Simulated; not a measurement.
Neutral meitnerium, configuration [Rn] 5f14 6d7 7s2 (a chosen configuration; the ground configuration is not known). Method: Dirac Kohn-Sham, PBEsol, spin-unpolarised, spherical densities, finite nucleus; open shells fill j = l - 1/2 first; Fermi nuclear charge, rms radius 6.02 fm (estimated from 0.836 A^(1/3) + 0.57 fm); computed with a radial shooting solver on a logarithmic mesh with Libxc functionals.

X-ray form factor f0, the Fourier transform of the density (f0(0) = 109):

| sin(theta)/lambda (1/angstrom) | f0 (electrons) |
|---|---|
| 0.05 | 107.547 |
| 0.1 | 103.745 |
| 0.15 | 98.733 |
| 0.2 | 93.423 |
| 0.25 | 88.261 |
| 0.3 | 83.392 |
| 0.4 | 74.602 |
| 0.5 | 67.021 |
| 0.6 | 60.565 |
| 0.8 | 50.501 |
| 1 | 43.259 |
| 1.25 | 36.699 |
| 1.5 | 31.689 |
| 2 | 23.864 |

The run behind this took 0.3 s of wall time on one thread (processor not recorded).
